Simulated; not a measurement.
Values are calculated unless marked as measured or tabulated.
Species: Rf2+. Configuration: [Rn] 5f14 7s1.5 7p0.5 (fractional occupations, a model configuration). Level of theory: scalar-relativistic Kohn-Sham, PBE, spin-polarised, spherical densities, finite nucleus; open shells are filled with parallel spins first (spin-orbit coupling, left out, can overturn this in heavy ions); Fermi nuclear charge, rms radius 5.95 fm (estimated from 0.836 A^(1/3) + 0.57 fm) (a radial shooting solver on a logarithmic mesh with Libxc functionals).

Unscreened Slater integrals over Kohn-Sham orbitals (hartree). They are taken over the spin-up orbitals.

F0(7p,7p): 0.24304
F2(7p,7p): 0.13501
F0(7p,7s): 0.27068
G1(7p,7s): 0.14833
F0(7p,5f): 0.31392
F2(7p,5f): 0.050787
G2(7p,5f): 0.013355
G4(7p,5f): 0.011940
F0(7p,6p): 0.30310
F2(7p,6p): 0.077684
G0(7p,6p): 0.014022
G2(7p,6p): 0.019626
F0(7s,7s): 0.31921
F0(7s,5f): 0.40332
G3(7s,5f): 0.021142
F0(7s,6p): 0.38510
G1(7s,6p): 0.045572
F0(5f,5f): 0.97157
F2(5f,5f): 0.48467
F4(5f,5f): 0.31809
F6(5f,5f): 0.23429
F0(5f,6p): 0.72282
F2(5f,6p): 0.30306
G2(5f,6p): 0.17757
G4(5f,6p): 0.13406
F0(6p,6p): 0.62502
F2(6p,6p): 0.34217

Derived for the open shells (J is the average intra-shell exchange parameter used in DFT+U). 7p: J = F2/5 = 0.02700 hartree.

Run time: the calculation behind this took 0.41 s on one thread (processor not recorded).
